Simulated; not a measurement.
## CHBrSi2: where a starting geometry ends

The starting geometry of this gas-phase singlet was optimised with GFN2-xTB.

```xyz
5

C    -0.6884    0.0405    1.2232
Br   -0.4600   -0.1745   -1.9471
Si   -0.0892   -1.5821    0.7533
Si   -1.0716    1.2996   -0.0688
H    -0.8366    0.3216    2.2619
```

Predict what it relaxes into with B3LYP-D3(BJ)/6-311G**.

A new bond forms, giving a structure with Br2 bridging Si3 and Si4, given below by its coordinates. Contacts that close: Br2–Si3 (3.07 → 2.61 Å).

The energy falls by 0.17 eV over 6 steps:

```
step  E − E(last) (eV)
   1             0.174
   2             0.047
   3             0.018
   4             0.010
   5             0.000
   6             0.000
```

Final geometry (Å):

```yaml
atoms:
  - { symbol: C, position_ang: [-0.7606, 0.0844, 1.2265] }
  - { symbol: Br, position_ang: [-0.4601, -0.3951, -1.8425] }
  - { symbol: Si, position_ang: [-0.0588, -1.3926, 0.5322] }
  - { symbol: Si, position_ang: [-1.0036, 1.3561, 0.0102] }
  - { symbol: H, position_ang: [-0.8628, 0.2524, 2.2960] }
```

Frequencies at the end are all real (lowest 52 cm⁻¹). Run with an electronic-structure code, 35 s on 2 threads of Intel(R) Xeon(R) Processor @ 2.50GHz (Skylake/Cascade Lake), with other jobs on the host.
